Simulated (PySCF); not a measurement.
C4H5B.
SMILES with atom numbers: `[BH:1]1[CH:2]=[CH:3][CH:4]=[CH:5]1` (hydrogens: H6 on B1; H7 on C2; H8 on C3; H9 on C4; H10 on C5)

Computed with PBE0-D3(BJ)/def2-SVP geometry optimisation, gas phase in PySCF.

Task: What internal coordinates does the optimisation give?

Result: 
```
         bond  length (pm)
 B1–C2, B1–C5        158.4
 C2=C3, C4=C5        134.5
        C3–C4        151.0
        B1–H6        120.8
C2–H7, C5–H10        109.1
 C3–H8, C4–H9        109.5
```

Bonds in one row agree within 1 pm and their mean is given. A selection of angles:
```
   angle  degrees
C2–B1–C5    105.0
C2–B1–H6    127.5
B1–C2–C3    105.6
B1–C2–H7    130.7
C3–C2–H7    123.7
C2–C3–C4    111.9
C2–C3–H8    126.4
C4–C3–H8    121.7
```

Dihedral angles: C5–B1–C2–C3 0° (synperiplanar); B1–C2–C3–C4 0° (synperiplanar); C2–C3–C4–C5 0° (synperiplanar); C3–C4–C5–B1 0° (synperiplanar); C2–B1–C5–C4 0° (synperiplanar).

The 5 heavy atoms lie in one plane (0.000 Å rms). The C–C distances run from 1.345 Å (C2=C3, drawn double) to 1.510 Å (C3–C4, drawn single), a spread of 0.165 Å. The 5-membered ring B1–C2–C3–C4–C5 has internal angles of 105.0° to 111.9°; it is planar, 0.00 Å rms from its mean plane, widest ring torsion 0°. B1 (ring boron) is planar (angles 127.5°, 127.5° and 105.0°, sum 360.0°, 0.00 Å off the plane of its three neighbours).

Point group: C2v (tolerance 0.08 Å). PBE0-D3(BJ)/def2-SVP frequencies: not computed here.

The run took 7.9 s of wall time on an Intel Xeon 6975P-C with one thread, no GPU, shared host with 192 logical CPUs at a one-minute load of 76, and the process peaked at 0.43 GiB of memory. This is the geometry optimisation.
